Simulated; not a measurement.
# Relative stability

The two ends of one reaction step of CH₇FSSi, singlet (PBE0-D4/def2-TZVP).

A:

```xyz
11
angstrom
Si -0.2085 0.4010 -0.2778
S 0.5792 -1.6102 -0.3982
H -0.4553 0.7452 -1.6988
H -1.4887 0.3696 0.4708
C 1.0092 1.5615 0.5187
H -1.4380 -2.4170 -0.7429
F -2.3407 -2.6430 -0.8525
H 0.5717 -1.8217 0.9293
H 0.6032 2.5767 0.5341
H 1.2162 1.2644 1.5492
H 1.9517 1.5735 -0.0320
```

B:

```xyz
11
angstrom
Si -1.0961 0.7216 -0.3591
S 1.3541 -2.4529 -0.7992
H -0.8163 0.5954 -1.8110
H -2.2395 1.6448 -0.1460
C 0.4031 1.2465 0.5907
H 0.0689 -2.3635 -0.4206
F -1.5758 -0.7288 0.1537
H 1.7583 -2.7419 0.4469
H 0.7240 2.2393 0.2629
H 0.1959 1.2934 1.6621
H 1.2235 0.5461 0.4194
```

Basis: def2-TZVPP; cores frozen in the correlated methods. B3LYP uses VWN-RPA correlation.

Question: Which structure is lower at CCSD(T), and by how much? (An estimate is asked for; the value comes from the calculation.)

Answer: By the calculation: B, by 0.685 eV (electronic energy, against the other). By their contacts, A is a complex of CH₆SSi ([CH3][SiH2][SH]) + HF and B is a complex of CH₅FSi ([CH3][SiH2][F]) + H₂S.

All methods give the same order:

```csv
method,E(B) − E(A) (eV)
SPW92,-0.453
PBE-D4,-0.484
BLYP-D4,-0.650
r2SCAN-D4,-0.634
B97M-V,-0.741
PBE0-D4,-0.525
B3LYP-D4,-0.681
r2SCAN0-D4,-0.635
BHLYP-D4,-0.754
CAM-B3LYP-D4,-0.754
wB97X-V,-0.685
wB97M-V,-0.683
B2PLYP,-0.711
PBE-QIDH,-0.590
RPA on PBE,-0.744
HF,-0.939
MP2,-0.633
CCSD,-0.732
CCSD(T),-0.685
```

T1 diagnostic: at most 0.011.

Labels in which every atom is bracketed show which atoms are joined, not bond orders.

For scale, one of the runs: CCSD(T)/def2-TZVPP, 244 basis functions, launched by `dft run in.yaml --threads 4 --pin off --events-out ev --progress --plain --max-ram 9574MiB`. The run took 2.3 min on 4 CPU threads of an Intel Xeon (shared host), with 4.7 GiB of host memory at its peak.
